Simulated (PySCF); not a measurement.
**29Si chemical shifts**

[PySCF 2.14.0 with density-fitted response routines: NMR shieldings at PBE0/pcSseg-1/GIAO; GFN2-xTB geometry; one averaged value for each set of equivalent atoms; in vacuum; single conformer; no relativistic terms]

Shieldings were converted by a linear fit to measured shifts: 29Si: δ = 279.94 − 0.822σ (rms 8.9 ppm, 72 shifts, 25.8 ppm with the 6 outliers that the fit left out vs TMS, solution or neat liquid). Occasional misses reach two or three times the rms, and more in compound classes unlike the fitted ones.

Problem. Give the 29Si shifts of `[SiH3]O[Si@@H]1O[SiH2][SiH2]S1`, `C=CC[C@@H](C)/C([SiH3])=C/[SiH3]`.

Solution. 
```csv
compound,environment,δ (ppm)
[SiH3:1][O:2][Si@@H:3]1[O:4][SiH2:5][SiH2:6][S:7]1,"Si3: silicon bonded to 2 O, S, H, in a 5-membered ring",-27.0
[SiH3:1][O:2][Si@@H:3]1[O:4][SiH2:5][SiH2:6][S:7]1,"Si5: silicon bonded to O, Si, 2 H, in a 5-membered ring",-28.6
[SiH3:1][O:2][Si@@H:3]1[O:4][SiH2:5][SiH2:6][S:7]1,"Si1: silicon bonded to O, 3 H",-43.6
[SiH3:1][O:2][Si@@H:3]1[O:4][SiH2:5][SiH2:6][S:7]1,"Si6: silicon bonded to S, Si, 2 H, in a 5-membered ring",-50.7
[CH2:1]=[CH:2][CH2:3][C@@H:4]([CH3:5])/[C:6]([SiH3:7])=[CH:8]/[SiH3:9],"Si9: silicon bonded to C, 3 H",-80.1
[CH2:1]=[CH:2][CH2:3][C@@H:4]([CH3:5])/[C:6]([SiH3:7])=[CH:8]/[SiH3:9],"Si7: silicon bonded to C, 3 H",-83.1
```

Problem. Match the shifts -4.1, -21.7, -52.1, -62.4 ppm to `O=CC[SiH2]O[C@]12C[C@H]1C2`, `O=CO[SiH](O)O`, `C/C=C1\COCC(=O)[SiH2]1`, `CC[Si@@H]1C(=O)C=C1F`.

Solution. -4.1: CC[Si@@H]1C(=O)C=C1F (silicon bonded to 3 C, H, in a 4-membered ring); -21.7: O=CC[SiH2]O[C@]12C[C@H]1C2 (silicon bonded to C, O, 2 H); -52.1: O=CO[SiH](O)O (silicon bonded to 3 O, H); -62.4: C/C=C1\COCC(=O)[SiH2]1 (silicon bonded to 2 C, 2 H, in a 6-membered ring).

Cost: 6 timed runs behind this (PBE0/pcSseg-1 NMR shielding; inputs of 10 to 25 atoms) needed 11 s to 1.9 min of wall time each (median 45 s), on one thread of Arm Neoverse N1 or Arm Neoverse V2 (where recorded). Some hosts were shared, so the times are rough.
